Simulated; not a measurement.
Computed with PBE0-D4/def2-SVP. No frequencies were computed at this level; a stability line speaks of the orbitals, not of the geometry.

Input:
```yaml
crystal:
  periodic: [false, false, false]
  atoms:
    - { symbol: C, position_ang: [-1.01427, 0.081434, -0.047364] }
    - { symbol: C, position_ang: [0.253443, -0.213544, -0.780232] }
    - { symbol: N, position_ang: [1.307532, -0.130279, -0.021863] }
    - { symbol: H, position_ang: [-1.67015, -0.783211, -0.140507] }
    - { symbol: H, position_ang: [-0.880904, 0.325078, 1.0172] }
    - { symbol: H, position_ang: [-1.512219, 0.911201, -0.547572] }
    - { symbol: H, position_ang: [2.22307, -0.306888, -0.410339] }
    - { symbol: H, position_ang: [1.293499, 0.116207, 0.978417] }
basis:
  gaussian: { orbitals: def2-svp }
hamiltonian:
  xc: pbe0
  dispersion: d4
relax:
  max_steps: 150
```

Output:

```
WARN dft: RAYON_NUM_THREADS=6 ignored (pool sized by the plan → 6); use --threads N
Functional definition: PBE0
768 factors; integrals over basis functions are off by at most 4.5e-4 eV
mean field evaluation 1: about -3631.3527 eV, gradient 4.6e1 eV
mean field evaluation 2: about -3630.8359 eV, gradient 4.8e1 eV
mean field evaluation 4: about -3636.4118 eV, gradient 1.6e0 eV
mean field evaluation 8: about -3636.4184 eV, gradient 8.4e-2 eV
mean field -3636.41844456 eV, -133.6359129848 hartree, gradient 7.3e-5 eV, S^2 0.000000; 0 other end points of the search recorded, 0 dependent functions left out
reference -3636.41846482 eV, -133.6359137292 hartree; 12, 12 occupied and 55, 55 virtual orbitals, 768 factors
relax step   1: F+E_penalty+E_count = -3636.49464219 eV  Δ(F+E_penalty+E_count) = +0.000e0 eV  max|allowed force component| = 8.379e-1 eV/Å  Δτ_max = 0.0000 Å  (24 SCF iters, accepted)
these checks for a lower state are left out or cut short: starts, cluster_reference, orbital_swaps, neighbouring_geometries, increment
768 factors; integrals over basis functions are off by at most 4.6e-4 eV
mean field evaluation 16: about -3636.4321 eV, gradient 2.9e-3 eV
mean field -3636.43274865 eV, -133.6364386501 hartree, gradient 3.0e-5 eV, S^2 0.000000; 0 other end points of the search recorded, 0 dependent functions left out
reference -3636.43276893 eV, -133.6364393953 hartree; 12, 12 occupied and 55, 55 virtual orbitals, 768 factors
relax step   2: F+E_penalty+E_count = -3636.50899928 eV  Δ(F+E_penalty+E_count) = -1.436e-2 eV  max|allowed force component| = 2.762e-1 eV/Å  Δτ_max = 0.0133 Å  (24 SCF iters, accepted)
these checks for a lower state are left out or cut short: starts, cluster_reference, orbital_swaps, neighbouring_geometries, increment
768 factors; integrals over basis functions are off by at most 4.6e-4 eV
mean field -3636.43415125 eV, -133.6364901947 hartree, gradient 3.1e-5 eV, S^2 0.000000; 0 other end points of the search recorded, 0 dependent functions left out
reference -3636.43417154 eV, -133.6364909404 hartree; 12, 12 occupied and 55, 55 virtual orbitals, 768 factors
relax step   3: F+E_penalty+E_count = -3636.51038254 eV  Δ(F+E_penalty+E_count) = -1.383e-3 eV  max|allowed force component| = 5.805e-2 eV/Å  Δτ_max = 0.0146 Å  (24 SCF iters, accepted)
these checks for a lower state are left out or cut short: starts, cluster_reference, orbital_swaps, neighbouring_geometries, increment
768 factors; integrals over basis functions are off by at most 4.7e-4 eV
mean field -3636.43446222 eV, -133.6365016229 hartree, gradient 3.1e-5 eV, S^2 0.000000; 0 other end points of the search recorded, 0 dependent functions left out
reference -3636.43448251 eV, -133.6365023685 hartree; 12, 12 occupied and 55, 55 virtual orbitals, 768 factors
relax step   4: F+E_penalty+E_count = -3636.51069659 eV  Δ(F+E_penalty+E_count) = -3.140e-4 eV  max|allowed force component| = 3.926e-2 eV/Å  Δτ_max = 0.0174 Å  (24 SCF iters, accepted)
these checks for a lower state are left out or cut short: starts, cluster_reference, orbital_swaps, neighbouring_geometries, increment
768 factors; integrals over basis functions are off by at most 4.6e-4 eV
mean field evaluation 32: about -3636.4346 eV, gradient 2.4e-4 eV
mean field -3636.43462727 eV, -133.6365076882 hartree, gradient 1.2e-5 eV, S^2 0.000000; 0 other end points of the search recorded, 0 dependent functions left out
reference -3636.43464755 eV, -133.6365084337 hartree; 12, 12 occupied and 55, 55 virtual orbitals, 768 factors
relax step   5: F+E_penalty+E_count = -3636.51086657 eV  Δ(F+E_penalty+E_count) = -1.700e-4 eV  max|allowed force component| = 1.460e-2 eV/Å  Δτ_max = 0.0049 Å  (22 SCF iters, accepted)
these checks for a lower state are left out or cut short: starts, cluster_reference, orbital_swaps, neighbouring_geometries, increment
768 factors; integrals over basis functions are off by at most 4.7e-4 eV
mean field -3636.43464923 eV, -133.6365084952 hartree, gradient 5.2e-5 eV, S^2 0.000000; 0 other end points of the search recorded, 0 dependent functions left out
reference -3636.43466951 eV, -133.6365092406 hartree; 12, 12 occupied and 55, 55 virtual orbitals, 768 factors
relax step   6: F+E_penalty+E_count = -3636.51089421 eV  Δ(F+E_penalty+E_count) = -2.764e-5 eV  max|allowed force component| = 4.915e-3 eV/Å  Δτ_max = 0.0024 Å  (19 SCF iters, accepted)
768 factors; integrals over basis functions are off by at most 4.7e-4 eV
mean field -3636.43464923 eV, -133.6365084952 hartree, gradient 5.2e-5 eV, S^2 0.000000; 1 other end points of the search recorded, 0 dependent functions left out
reference -3636.43466951 eV, -133.6365092406 hartree; 12, 12 occupied and 55, 55 virtual orbitals, 768 factors
Total energy: -3636.51091449 eV, -133.6393111919 hartree
Atom 0 at    -0.998167     0.080150    -0.047308 Å, force    -0.000915    -0.001953    -0.002558 eV/Å
Atom 1 at     0.255244    -0.216686    -0.794455 Å, force     0.001323     0.002372     0.004343 eV/Å
Atom 2 at     1.306961    -0.130335    -0.028990 Å, force    -0.002740     0.002527     0.002181 eV/Å
Atom 3 at    -1.679498    -0.781782    -0.139737 Å, force    -0.001321    -0.001035     0.000130 eV/Å
Atom 4 at    -0.879814     0.329825     1.032898 Å, force     0.002464    -0.000190    -0.000170 eV/Å
Atom 5 at    -1.522412     0.910761    -0.548262 Å, force    -0.000218     0.000834    -0.000129 eV/Å
Atom 6 at     2.236172    -0.305725    -0.400980 Å, force     0.000326    -0.001626     0.001117 eV/Å
Atom 7 at     1.281514     0.113790     0.974575 Å, force     0.001080    -0.000928    -0.004915 eV/Å
Dipole moment:     0.257758     0.097113     0.502233 e Å
```

Cost: about 18 core-seconds (a rough figure).
